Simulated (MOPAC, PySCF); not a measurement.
C10H9N, SMILES `c12nc(ccc2cccc1)C`, neutral singlet in the gas phase. 

Cartesian coordinates (Å):
```xyz
20

C      3.2623    -0.7278     0.4327
C      1.8716    -0.2228     0.1507
C      1.6931     1.0439    -0.4880
C      0.4232     1.4998    -0.7430
C     -0.6931     0.7049    -0.3678
C     -2.0412     1.0910    -0.5894
C     -3.0770     0.2680    -0.1984
C     -2.8043    -0.9736     0.4296
C     -1.5041    -1.3741     0.6574
C     -0.4152    -0.5489     0.2665
N      0.8546    -0.9788     0.5084
H      3.8444    -0.8239    -0.4991
H      3.2064    -1.7080     0.9229
H      3.8113    -0.0293     1.0862
H      2.5689     1.6348    -0.7659
H      0.2570     2.4647    -1.2301
H     -2.2436     2.0499    -1.0742
H     -4.1126     0.5701    -0.3714
H     -3.6345    -1.6156     0.7340
H     -1.2672    -2.3245     1.1388
```
Charge 0, spin multiplicity 1.

All levels are single points at this geometry (B3LYP-D3(BJ)/def2-SVP); Pople sets use spherical d functions. Orbital energies aren't observables, and empty levels follow the basis.

| level | HOMO (eV) | LUMO (eV) | gap (eV) | dipole (D) | vertical IE, Delta-SCF (eV) |
|---|---|---|---|---|---|
| PBE-D3(BJ)/def2-TZVP in PySCF | -5.76 | -2.29 | 3.47 | 1.67 | – |
| TPSSh-D3(BJ)/def2-TZVP in PySCF | -6.13 | -1.83 | 4.30 | 1.71 | 8.19 |
| B3LYP/3-21G in PySCF | -6.30 | -1.22 | 5.08 | 1.73 | – |
| B3LYP/6-311+G** in PySCF | -6.53 | -1.67 | 4.86 | 1.85 | – |
| B3LYP/6-31G* in PySCF | -6.19 | -1.24 | 4.95 | 1.71 | 8.07 |
| BP86/6-31G* in PySCF | -5.54 | -2.02 | 3.51 | 1.63 | – |
| M06-2X/6-31G* in PySCF | -7.51 | -0.37 | 7.13 | 1.73 | – |
| PBE/6-31G* in PySCF | -5.42 | -1.93 | 3.49 | 1.62 | 8.00 |
| SVWN5/6-31G* in PySCF | -5.51 | -2.12 | 3.39 | 1.65 | – |
| HF/3-21G in PySCF | -8.35 | 2.34 | 10.70 | 1.99 | – |
| HF/6-31G* in PySCF | -8.20 | 2.38 | 10.57 | 1.96 | – |
| HF/STO-3G in PySCF | -6.57 | 5.31 | 11.88 | 1.64 | – |
| PM7 in MOPAC | -9.23 | -0.74 | 8.49 | 2.02 | – |
